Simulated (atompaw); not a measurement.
An all-electron radial function and its pseudo partner (mendelevium (Md))

Columns: radius, all-electron u(r) and pseudo u(r) of the 7p shell (level -1.02 eV) of mendelevium in the configuration [Xe] 4f14 5d10 6s2 5f12.5 6p6 6d0.5 7s2 7p0; PBE, scalar-relativistic, PAW (atompaw) scheme, atompaw 4.2.0.5.

```
r (bohr)  all-electron   pseudo
   0.115        0.0402  -0.0018
   0.231       -0.0680  -0.0071
   0.346        0.0097  -0.0155
   0.462        0.0906  -0.0263
   0.577        0.0862  -0.0387
   0.692        0.0268  -0.0515
   0.808       -0.0461  -0.0640
   0.923       -0.1067  -0.0746
   1.038       -0.1468  -0.0825
   1.154       -0.1659  -0.0868
   1.269       -0.1669  -0.0865
   1.385       -0.1540  -0.0811
   1.500       -0.1310  -0.0706
   1.615       -0.1013  -0.0548
   1.731       -0.0669  -0.0338
   1.846       -0.0305  -0.0088
   1.962        0.0071   0.0201
   2.077        0.0442   0.0511
   2.192        0.0805   0.0837
   2.308        0.1157   0.1169
   2.423        0.1490   0.1493
   2.538        0.1804   0.1804
   2.654        0.2100   0.2100
   2.769        0.2375   0.2375
   2.885        0.2631   0.2631
   3.000        0.2865   0.2865
```

(1) How many radial nodes do the two functions have?

(2) At about which radius was the pseudo-wave matched?

(3) Is the pseudo-wave norm-conserving?

Results:

(1) The all-electron 7p function has n − l − 1 = 5 (the table is too coarse to show those close to the nucleus); the pseudo-wave has 1, since 1 lower shell of the same l stays in the valence.

(2) 2.75 bohr. The columns agree to 0.0005 from 2.42 bohr on; several derivatives are matched, so the curves merge somewhat inside the radius.

(3) No, it belongs to a PAW set: the norm inside the radius is not constrained, and the difference is carried by the augmentation charge.

Time and hardware: the atompaw run behind this took 42 s (wall time) on one thread (processor not recorded).
